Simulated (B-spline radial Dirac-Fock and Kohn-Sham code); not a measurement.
Kohn-Sham estimates against Dirac-Fock for the levels of Cf³⁺

System: californium as Cf³⁺, [Rn] 5f7 7s2 (an excited configuration).

The density-functional columns are spherical, spin-unpolarised Dirac-Kohn-Sham results without Breit or QED terms: −ε is minus the orbital energy of the initial state and ΔSCF the difference of two total energies. The reference in the last column comes from relaxed Dirac-Fock hole states (ΔSCF) with Breit and QED corrections and a finite nucleus. All numbers are from a radial atomic solver, in eV; a selection of levels is shown. For the 1s level of heavy atoms much of the gap between ΔSCF and the reference is the Breit and QED part, -921.6 eV here; for other levels the error of the functional can be larger.

```
     level    LDA −ε  LDA ΔSCF  Dirac-Fock
    K (1s)  135055.4  135914.1    134989.2
   L1 (2s)   25888.3   26056.0     26074.8
L2 (2p1/2)   25062.8   25284.9     25162.8
L3 (2p3/2)   19802.7   19967.3     19960.9
   M1 (3s)    6699.4    6750.8      6824.9
M2 (3p1/2)    6313.2    6369.3      6410.7
M3 (3p3/2)    5081.4    5128.2      5182.5
M4 (3d3/2)    4466.9    4523.7      4542.3
M5 (3d5/2)    4226.4    4280.1      4305.5
   N1 (4s)    1801.0    1824.0      1877.2
N2 (4p1/2)    1621.8    1645.1      1686.1
N3 (4p3/2)    1290.2    1310.9      1352.9
N4 (4d3/2)    1004.9    1026.0      1052.0
N5 (4d5/2)     945.4     965.8       992.2
N6 (4f5/2)     569.2     590.8       594.1
N7 (4f7/2)     552.9     574.2       578.2
   O1 (5s)     446.1     458.3       477.0
O2 (5p1/2)     372.6     384.6       397.2
O3 (5p3/2)     287.4     298.3       313.4
O4 (5d3/2)     179.0     189.3       193.6
O5 (5d5/2)     166.2     176.3       180.9
 O6,7 (5f)     46.14     54.56       52.09
   P1 (6s)     96.19     103.7       106.9
P2 (6p1/2)     73.07     80.17       79.07
P3 (6p3/2)     57.45     63.86       62.85
   Q1 (7s)     28.12     31.98       29.54
```

Values without a named source are computed, but for edge energies of neutral atoms, which are taken from tables.
